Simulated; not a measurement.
Species: neutral uranium. Configuration: [Rn] 5f4 7s2 (not the ground configuration). All-electron calculation, scalar-relativistic Kohn-Sham, SCAN, spin-polarised, spherical densities, finite nucleus; open shells are filled with parallel spins first (spin-orbit coupling, left out, can overturn this in heavy ions); meta-GGA in the generalised Kohn-Sham scheme; Fermi nuclear charge, rms radius 5.8571 fm. Program: a radial shooting solver on a logarithmic mesh with Libxc functionals. Some entries of the table are withheld. Estimate them.

orbital,occ.,eigenvalue (eV),<r^2> (bohr^2)
1s down,1,-116041.8,0.0002620
1s up,1,-116041.8,0.0002620
2s up,1,-21731.31,0.003910
2s down,1,-21731.29,0.003910
2p up,3,-18061.39,0.003496
2p down,3,-18061.38,0.003496
3s up,1,-5499.938,0.02502
3s down,1,-5499.654,0.02502
3p up,3,-4476.655,0.02684
3p down,3,-4476.336,0.02684
3d up,5,-3583.612,0.02239
3d down,5,-3583.334,0.02239
4s up,1,-1406.751,0.1156
4s down,1,-1406.508,0.1156
4p up,3,-1071.153,0.1347
4p down,3,-1070.923,0.1347
4d up,5,-730.9847,0.1474
4d down,5,-730.7049,0.1473
4f up,7,-371.7555,0.1474
4f down,7,-371.3207,0.1473
5s up,1,-309.9800,0.4992
5s down,1,-309.2389,0.4988
5p up,3,-206.8103,0.6341
5p down,3,-205.7339,0.6331
5d up,5,(1),0.8908
5d down,5,(2),0.8902
6s up,1,-46.0627,2.483
6s down,1,-45.0360,2.526
6p up,3,-22.1780,3.899
6p down,3,-21.0184,3.920
7s up,1,-4.2064,19.05
7s down,1,-3.5919,22.82
5f up,4,-1.3975,3.447

Answer. 
(1) 5d up eigenvalue (eV): -97.1280
(2) 5d down eigenvalue (eV): -95.3990

Cost: the run behind this took 2 s on one thread (processor not recorded).
